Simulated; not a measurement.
Input and output for the cluster CoC₄ (the lowest doublet isomer of a short search).

```yaml
crystal:
  periodic: [false, false, false]
  atoms:
    - {symbol: Co, position_ang: [-1.121864, -0.185496, 0.032420]}
    - {symbol: C, position_ang: [0.147512, -1.672766, 0.384866]}
    - {symbol: C, position_ang: [0.592692, 0.787130, -0.175221]}
    - {symbol: C, position_ang: [0.752842, -0.550364, 0.134126]}
    - {symbol: C, position_ang: [-0.371182, 1.621496, -0.376201]}
basis:
  gaussian: {orbitals: "6-31G*", fitting: {mean_field: def2-universal-jkfit}}
magnetization: {spin_polarized: true, initial_magnetization: 1}
hamiltonian: {xc: {name: wB97X}}
scf: {omitted_lower_state_checks: [starts]}
output: {forces: true}
```

```sh
$ dft run in.yaml --threads 4 --pin off --events-out ev --progress --plain --max-ram 8704MiB
```

It prints (some lines left out):

```
Functional definition: wB97X
564 factors; integrals over basis functions are off by at most 2.7e-1 eV
564 factors; integrals over basis functions are off by at most 5.0e-7 eV
mean field evaluation 1: about -41750.0594 eV, gradient 6.0e1 eV
mean field evaluation 2: about -41352.7041 eV, gradient 2.8e2 eV
mean field evaluation 4: about -41757.6943 eV, gradient 3.1e1 eV
mean field evaluation 8: about -41760.7111 eV, gradient 1.3e0 eV
mean field evaluation 16: about -41761.0760 eV, gradient 6.1e-1 eV
mean field evaluation 32: about -41761.0860 eV, gradient 1.3e-7 eV
mean field -41761.08597181 eV, -1534.6916027833 hartree, gradient 2.4e-7 eV, S^2 1.496492; 0 other end points of the search recorded, 0 dependent functions left out
reference -41761.08593441 eV, -1534.6916014088 hartree; 26, 25 occupied and 70, 71 virtual orbitals, 564 factors
Total energy: -41761.08593441 eV, -1534.6916014088 hartree
Atom 0 at    -1.121864    -0.185496     0.032420 Å, force     0.780436     0.206251    -0.041164 eV/Å
Atom 1 at     0.147512    -1.672766     0.384866 Å, force     0.375150     1.337832    -0.300096 eV/Å
Atom 2 at     0.592692     0.787130    -0.175221 Å, force    -1.216808     1.090905    -0.260160 eV/Å
Atom 3 at     0.752842    -0.550364     0.134126 Å, force    -0.736037    -1.443780     0.320066 eV/Å
Atom 4 at    -0.371182     1.621496    -0.376201 Å, force     0.797259    -1.191208     0.281354 eV/Å
Dipole moment:    -0.584137    -0.138018     0.026874 e Å
Checks for a lower state left out: starts
```

Run time 51 s (4 threads of Arm Neoverse N1 on a shared host).

The 6-31G sets use Cartesian d functions. The charge 0 doublet is spin-contaminated (final ⟨S²⟩ up to 1.50, 0.75 for a pure state).
